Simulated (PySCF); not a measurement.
Candidate structures and what became of them. [Ge3]+. Multiplicity 2 throughout.

Calculation: PBE0-D3(BJ)/def2-SVP, unrestricted, density fitting as run in PySCF.

```tsv
	start	first stationary point	final structure	point group	ΔE (kcal/mol)
A	planar ring	minimum	network as at the start; planar, 3 bonds (3 Ge with 2 neighbours)	C2v	0.0
B	zigzag chain	minimum	network as at the start; a bent chain Ge–Ge–Ge	C2v	2.5
C	linear chain	not proven a minimum	network as at the start; a linear chain Ge–Ge–Ge; against B: sorted bond angles differing by up to 88°	D∞h	8.3
```

ΔE is the electronic energy of the final structure above the lowest one found. Bonds are judged by distance (1.2 times the sum of covalent radii, 1.32 for bridging hydrogen, 1.5 where pieces are held stiffly; atoms across a flat four-ring of two O, N, S or halogen bridges, and doubly bridged s-block atoms, are not joined). A few starts can't show that the lowest structure is among them.
The order of A and B depends on the basis: PBE0-D3(BJ)/def2-TZVP single points on these structures put them nearly level, with B marginally lower (−6229.9138 Eh against −6229.9135 Eh for A).
The multiplicity was held at 2; other spin states were not compared, and one may lie lower.
A: <S²> is 1.29 against 0.75 for a pure state, so the energy is that of a mixture of spin states.
C: This linear structure has bending modes that are not degenerate, as happens for one component of a Π or Δ state; one real determinant describes such a state only in part.
C: <S²> is 1.09 against 0.75 for a pure state, so the energy is that of a mixture of spin states.
